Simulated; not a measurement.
Numerical settings for neutral moscovium, [Rn] 5f14 6d10 7s2 7p3. Method: Dirac Kohn-Sham, PBEsol, spin-unpolarised, spherical densities, point nucleus; open shells fill j = l - 1/2 first; computed with a radial shooting solver on a logarithmic mesh with Libxc functionals. The defaults (mesh step 0.008 in ln r, mesh end at 40 bohr or more with all orbitals vanishing there, Anderson mixing 0.5 over 9 steps, residual threshold near 1e-9 with the energy settled to 1e-9 hartree or 1e-11 of itself, here a cap of 68 iterations) give E = -51211.381 hartree and 7p3/2 at -2.530 eV in 15 iterations. Run on one thread of a shared host, so times are rough (Arm Neoverse N1): 0.33 s of CPU time, 0.33 s wall, 15 iterations on 2728 mesh points. One setting is changed at a time: mesh step in ln r 0.2; mesh step in ln r 0.003; mesh step in ln r 0.02; mesh end (bohr) 5; mesh end (bohr) 1; residual threshold 0.1; residual threshold 1e-16; mixing 0.05; linear mixing, mixing 0.5; linear mixing, mixing 0.2; mixing history 20; iteration cap 3. Which runs fail to converge, and which converge to a wrong energy?

Answer. Not converged within the cap: mesh step in ln r 0.2; residual threshold 1e-16; linear mixing, mixing 0.2; iteration cap 3. Settled on a wrong energy, with an occupied level pushed above zero by the early mesh end: mesh end (bohr) 5 (+0.155 hartree); mesh end (bohr) 1 (+614 hartree). Apart from these: no run marked as converged misses the energy by more than 1 mhartree.
